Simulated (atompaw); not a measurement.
# LDA (PW92) PAW (atompaw) dataset for lanthanum (La), scalar-relativistic all-electron reference.

The input file (atompaw 4.2.0.5):

```
La 57
LDA-PW scalarrelativistic loggrid 2001 logderivrange -10 5 376
6 6 5 4 0 0
6 1 0
5 2 1
4 3 0
0 0 0
c
c
c
c
v
v
c
c
c
v
v
c
v
v
v
3
2.55 2.45 2.20 1.80
n
n
n
y
1.75
n
custom polynom gramschmidtortho besselshape
4 0 troulliermartins
2.55
2.55
2.35
2.55
1.00
2.55
1.35
1.35
PWSCFOUT
UPFDX 0.0125d0 UPFXMIN -7.d0 UPFZMESH 57.d0
END
```

Command:

```bash
atompaw < La.input > La.log
```

Resulting log (summary file):

```
Completed calculations for La (AE)

 Exchange-correlation type: LDA, Perdew-Wang correlation

 Radial integration grid is logarithmic
 r0 =   1.1779470E-04 h =   6.7142977E-03   n =      2001 rmax =   8.0000000E+01

 Scalar relativistic calculation

 AEatom converged in  35 iterations
   nz     =  57.00
   delta  =       9.998369110863E-16

 All Electron Orbital energies:
  n  l      occupancy      energy
  1  0      2.0000000E+00 -2.8452929E+03
  2  0      2.0000000E+00 -4.5302242E+02
  3  0      2.0000000E+00 -9.6862705E+01
  4  0      2.0000000E+00 -1.9534517E+01
  5  0      2.0000000E+00 -2.8717050E+00
  6  0      2.0000000E+00 -2.8025772E-01
  2  1      6.0000000E+00 -4.0623089E+02
  3  1      6.0000000E+00 -8.1919661E+01
  4  1      6.0000000E+00 -1.4670705E+01
  5  1      6.0000000E+00 -1.6521347E+00
  6  1      0.0000000E+00 -1.0378949E-01
  3  2      1.0000000E+01 -6.0392640E+01
  4  2      1.0000000E+01 -7.6313561E+00
  5  2      1.0000000E+00 -2.3549807E-01
  4  3      0.0000000E+00 -3.3705342E-01

 Total energy
   Total                    :   -16973.74492153238316

 ---
 Completed calculations for La (SC)

 Exchange-correlation type: LDA, Perdew-Wang correlation

 Radial integration grid is logarithmic
 r0 =   1.1779470E-04 h =   6.7142977E-03   n =      2001 rmax =   8.0000000E+01

 Scalar relativistic calculation

 SCatom converged in   4 iterations
   nz     =  57.00
   delta  =       1.269315995218E-15

 Valence Electron Orbital energies:
  n  l      occupancy      energy
   5  0      2.0000000E+00 -2.8717050E+00
   6  0      2.0000000E+00 -2.8025772E-01
   5  1      6.0000000E+00 -1.6521347E+00
   6  1      0.0000000E+00 -1.0378949E-01
   4  2      1.0000000E+01 -7.6313561E+00
   5  2      1.0000000E+00 -2.3549807E-01
   4  3      0.0000000E+00 -3.3705342E-01

 Total energy
   Total                    :   -16973.74492149937214
   Valence                  :     -722.20665255587619

 PAW parameters:
       lmax =            3
         rc =    2.5537101367227932
        irc =         1488
   rc_shape =    2.4528719803042209
    rc_vloc =    2.2030116700814877
    rc_core =    1.8010764287047674
   Vloc: Norm-conserving Troullier-Martins with l= 4;e=   0.0000E+00
   Projector type: polynomial pseudization + Gram-Schmidt ortho.
   Bessel compensation charge shape zeroed at   2.4529E+00

 Number of basis functions     8
 No.   n  nodes  l      Energy         Cp coeff         Occ
  1    5    4    0   -0.2871705E+01  0.1000000E+01  0.2000000E+01
  2    6    5    0   -0.2802577E+00  0.2423527E-01  0.2000000E+01
  3    5    3    1   -0.1652135E+01  0.1000000E+01  0.6000000E+01
  4    6    4    1   -0.1037895E+00  0.4044964E-01  0.0000000E+00
  5    4    1    2   -0.7631356E+01  0.1000000E+01  0.1000000E+02
  6    5    2    2   -0.2354981E+00  0.8017577E+00  0.1000000E+01
  7    4    0    3   -0.3370534E+00  0.1000000E+01  0.0000000E+00
  8  999    1    3    0.1750000E+01 -0.3739134E-01  0.0000000E+00

 Eigenvalues of overlap operator (in the basis of projectors):
    1        3.62312759E-01
    2        6.52418225E-01
    3        7.62726297E-01
    4        9.19946985E-01
    5        1.87103775E+00
    6        2.20838050E+01
    7        2.52424008E+01
    8        1.00660506E+02

 Orbital leakage outside PAW augmentation regions
   orb  is_core?  %out_of_sphere
   1 0    T           0.00
   2 0    T           0.00
   3 0    T           0.00
   4 0    T           0.00
   5 0    F           4.18
   6 0    F          92.12
   2 1    T           0.00
   3 1    T          -0.00
   4 1    T           0.00
   5 1    F          11.82
   6 1    F          96.58
   3 2    T          -0.00
   4 2    F           0.01
   5 2    F          56.65
   4 3    F           4.56

 Summary of PAW energies
   Total valence energy     :   -722.20665315983001
   Smooth energy            :     76.06997811948932
   One center               :   -798.27663127931930
   Smooth kinetic           :    162.51197779377185
   Vloc energy              :    -65.54335241490895
   Smooth exch-corr         :    -28.83790028295666
   One-center xc            :   -364.44323673901374
```

The run took about 12 s on one core of a shared server CPU.
